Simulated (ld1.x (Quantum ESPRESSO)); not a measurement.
# PBE ultrasoft dataset for Mg, scalar-relativistic all-electron reference.

ld1.x (Quantum ESPRESSO) 7.5 input, shortened:

```
&input
   title='Mg', zed=12., rel=1, dft='PBE', iswitch=3,
   config='[Ne] 3s2 3p0 3d-2'
 /
 &inputp
   pseudotype=3, tm=.true., lloc=-2, rcloc=1.55,
   nlcc=.true., rcore=0.60,
   which_augfun='PSQ', rmatch_augfun=0.95
 /
5
3S  1  0   2.00   0.00  2.70  3.05  0.0
3S  1  0   0.00   1.60  2.70  3.05  0.0
2P  2  1   6.00   0.00  1.05  1.05  0.0
3P  3  1   0.00   0.00  1.05  1.05  0.0
3D  3  2  -2.00  -0.05  2.60  3.05  0.0
 &test
   configts(1)='2p6 3s2 3p0'
 /
```

All-electron outer shells of the reference configuration (PBE, scalar-relativistic, ld1.x):

| shell | level (eV) | outermost node (bohr) | outermost maximum (bohr) |
| --- | --- | --- | --- |
| 1s | -1259.65 | – | 0.09 |
| 2s | -79.85 | 0.18 | 0.54 |
| 2p | -46.61 | – | 0.48 |
| 3s | -4.70 | 0.90 | 2.56 |
| 3p | -1.33 | 0.96 | 3.46 |

(1) Does this generation succeed?

## Answers

(1) No. ld1.x (Quantum ESPRESSO) 7.5 stopped with "find_q: problem finding q": no Bessel wave vectors were found that match the logarithmic derivative at the chosen radius.

Run time: the run behind this lasted 0.12 s of wall time on one thread (processor not recorded).
